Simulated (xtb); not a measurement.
xtb input (GFN2-xTB):

```bash
xtb mol.xyz --gfn 2 --ohess tight --chrg -1 --uhf 0
```
mol.xyz:
```
3

C     -0.28475681    -0.05639019    -0.94040845
O     -0.28000719    -0.08388568     0.33765916
H      0.56694596     0.21606613     0.61247188
```

The O–H bond breaks during the optimisation, so the energies and gap below belong to a hydride-like H (charge −0.82 e) loosely bound at the oxygen end of CO, not to covalently bound COH⁻.

End of the output:

```
           -------------------------------------------------
          | TOTAL ENERGY               -6.752553229413 Eh   |
          | TOTAL ENTHALPY             -6.741506842457 Eh   |
          | TOTAL FREE ENERGY          -6.767698362113 Eh   |
Note: The following floating-point exceptions are signalling: IEEE_DENORMAL
normal termination of xtb
          | GRADIENT NORM               0.000035430927 Eh/α |
          | HOMO-LUMO GAP               1.125212227802 eV   |
           -------------------------------------------------

------------------------------------------------------------------------
------------------------------------------------------------------------
 total:
 SCF:
 ANC optimizer:
 analytical hessian:
```
